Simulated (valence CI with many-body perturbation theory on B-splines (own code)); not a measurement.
## Md37+: what the settings do

Calculated by relativistic CI+MBPT: four valence electrons over a frozen Dirac-Fock core [Kr] 4d10 4f14, a basis of 6 s, 6 p, 5 d, 3 f, 1 g functions for each j, with the one-electron correlation potential Σ1, the two-electron term Σ2, the three-electron term Σ3, Breit, model QED; selected CI, second order for the rest, scaled by the run's own slope (own B-spline code, finite nucleus).

The last digits are not significant, and no measured levels were compared; by estimate large intervals hold to a few tenths of a per cent, small ones and those within an open d or f shell to about a per cent. The list stops below the first excitations out of the core.

The reference run has the lowest level (5s^2 5p1/2^2) J=0 and an ionisation energy of 1453.55 eV. Its largest variational space holds 6451 state functions.

Levels are named by their leading jj configuration (3d3/2^4 stands for four electrons in 3d with j = 3/2), which in mixed levels can hold well under half, so a name can repeat and another be missing.

Changed runs:
A. highest l in the core sums 6 → 3
B. averaging of valence orbitals over low configurations on → off
C. scale of Σ1 1 → 0; Davidson tolerance 2e-05 → 0.001
D. scale of Σ1 1 → 2 (bad on purpose)

Excitation energies of the reference run in cm⁻¹, and shifts in cm⁻¹:

| Level | Reference | A | B | C | D |
| --- | --- | --- | --- | --- | --- |
| (5s^2 5p1/2 5p3/2) J=1 | 1043310 | -1482 | +1.9 | -6676 | +6696 |
| (5s^2 5p1/2 5p3/2) J=2 | 1067950 | -895 | +2.5 | -6684 | +6704 |
| (5s 5p1/2^2 5p3/2) J=2 | 1738550 | -2623 | +17 | -6543 | +6549 |
| (5s 5p1/2^2 5p3/2) J=1 | 1820340 | +3676 | +12 | -6615 | +6621 |
| Ionisation energy (eV) | 1453.55 | -0.62 | +0.0012 | -3.22 | +3.23 |

Run times: 5 timed runs behind this took 34 to 69 s of wall time each (median 58 s), on one thread of Intel Xeon Platinum 8488C (Sapphire Rapids). The hosts were shared with other jobs, which can slow a run.
